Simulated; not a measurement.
All-electron atom: the rutherfordium ion Rf3+ in [Rn] 5f14 7s1. Method: scalar-relativistic Kohn-Sham, PBEsol, spin-unpolarised, spherical densities, point nucleus; computed with a radial shooting solver on a logarithmic mesh with Libxc functionals.

Radial electron density D(r) = 4 pi r^2 rho(r):

```
   r/bohr * D(r) (the largest magnitude, 210, reaches the edge; | marks zero)
 0.001944 |                      *
 0.002655 |                            *
 0.003628 |                                  *
 0.004956 |                                       *
 0.006716 |                                        *
 0.009176 |                                      *
  0.01254 |                                   *
  0.01713 |                                    *
   0.0234 |                                             *
  0.03171 |                                                      *
  0.04332 |                                                    *
  0.05918 |                                           *
  0.08085 |                                                 *
   0.1096 |                                                     *
   0.1497 |                                      *
   0.2045 |                                      *
   0.2794 |                                     *
   0.3786 |                   *
   0.5173 |               *
   0.7067 |            *
   0.9654 |       *
    1.308 |   *
    1.787 |*
    2.442 *
    3.336 *
    4.521 *
    6.177 *
```

D(r) has 5 maxima, at r = 0.00645, 0.0352, 0.100, 0.240, 0.551 bohr, and minima at 0.0140, 0.0621, 0.173, 0.477 bohr, inside which lie 1.80, 10.63, 30.22, 63.23 electrons.

The calculation behind this needed 0.27 s of wall time on one thread (processor not recorded).
